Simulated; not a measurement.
All-electron atom: Pb+ in [Hg] 6p1.

All-electron calculation, scalar-relativistic Kohn-Sham, XLYP, spin-unpolarised, spherical densities, point nucleus. Program: a radial shooting solver on a logarithmic mesh with Libxc functionals.

Energy parts (eV):
| part | energy |
|---|---|
| total | -568278.15 |
| kinetic | 642582.95 |
| electron-nucleus | -1418429.72 |
| Hartree | 218135.57 |
| exchange-correlation | -10566.94 |

Orbitals (lengths in bohr, moments of r in powers of bohr; <r^-3> diverges for s and p1/2):
| orbital | occ. | eigenvalue (eV) | <r^-3> |
|---|---|---|---|
| 1s | 2 | -88159.83 | - |
| 2s | 2 | -15774.51 | - |
| 2p | 6 | -13529.27 | 29580 |
| 3s | 2 | -3792.279 | - |
| 3p | 6 | -3148.704 | 6862 |
| 3d | 10 | -2493.019 | 832.9 |
| 4s | 2 | -864.2223 | - |
| 4p | 6 | -653.3763 | 1687 |
| 4d | 10 | -409.5788 | 181.1 |
| 5s | 2 | -151.7614 | - |
| 4f | 14 | -140.4096 | 36.70 |
| 5p | 6 | -93.3621 | 313.8 |
| 5d | 10 | -28.6566 | 21.22 |
| 6s | 2 | -19.1906 | - |
| 6p | 1 | -9.8881 | 24.97 |

The highest occupied level is 6p at -9.888 eV. The density falls to 0.001 e/bohr^3 at r = 4.24 bohr.

Time and hardware: the calculation behind this took 0.17 s of wall time on one thread (processor not recorded).
